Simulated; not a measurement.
Trial structure: Zn(Et)2 (intended: SMILES C[CH2][Zn][CH2]C), torsions set: Zn1-C2-C3-H6 = -60 deg, Zn1-C9-C10-H13 = 120 deg.

```xyz
15

Zn    -0.1135     0.0285     0.2734
C      1.6039    -0.8496     1.0481
C      1.6675    -2.3445     0.7314
H      1.6493    -0.7221     2.1307
H      2.4988    -0.3712     0.6465
H      0.8138    -2.8749     1.1514
H      2.5767    -2.7950     1.1255
H      1.6585    -2.5067    -0.3491
C     -1.7878     0.8905    -0.6064
C     -1.5044     2.3072    -1.1077
H     -2.6186     0.9325     0.0996
H     -2.1326     0.2870    -1.4481
H     -1.6666     2.3878    -2.1819
H     -0.4789     2.6054    -0.8951
H     -2.1666     3.0255    -0.6187
```
Charge 0, spin multiplicity 1.

The numbers are results of PBE0/def2-TZVP, restricted as run, not measurements.

After 13 energy evaluations the energy has fallen by 7.68 kcal/mol and the intended bonds are there. The end point (C2): very flat minimum (lowest mode 5i cm⁻¹; its symmetry is not resolved). The set torsions now read -60, 60°.

Final geometry:
```xyz
15

Zn    -0.0876     0.0439     0.2689
C      1.5212    -0.8508     0.9412
C      1.6226    -2.3459     0.6379
H      1.5673    -0.6860     2.0241
H      2.3923    -0.3271     0.5304
H      0.7884    -2.9082     1.0670
H      2.5422    -2.7849     1.0406
H      1.6197    -2.5466    -0.4372
C     -1.6977     0.9392    -0.3993
C     -1.4656     2.2674    -1.1201
H     -2.3738     1.0892     0.4506
H     -2.2180     0.2400    -1.0644
H     -0.8247     2.1500    -1.9985
H     -0.9834     3.0056    -0.4731
H     -2.4033     2.7146    -1.4685
```

On the way the run lingered on a plateau 2.65 kcal/mol above its end. Bonds are judged by distance (1.2 times the sum of covalent radii, 1.32 for bridging hydrogen, 1.5 where pieces are held stiffly; atoms across a flat four-ring of two O, N, S or halogen bridges, and doubly bridged s-block atoms, are not joined).
